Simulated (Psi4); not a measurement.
The Psi4 input:
```
memory 2 GB

molecule mol {
-1 2
O    -1.361772    0.598247    0.035147
Se    0.015899   -0.312514   -0.026176
O     1.294203    0.729935    0.076102
}

set {
  basis 3-21g
  reference uks
}

energy('blyp')
print_variables()
```

Task: What does this run give for the total energy, <S^2>, number of basis functions, nuclear repulsion energy?

Result: 
```
Quantity                          Result
-------------------------  -------------
total energy               -2539.7273 Eh
<S^2>                              0.750
number of basis functions             41
nuclear repulsion energy     186.9235 Eh
```

A gas-phase anion may not be bound at this level; its values then depend on the basis.

These values belong to the state on which the SCF converged, which isn't shown to be the lowest.
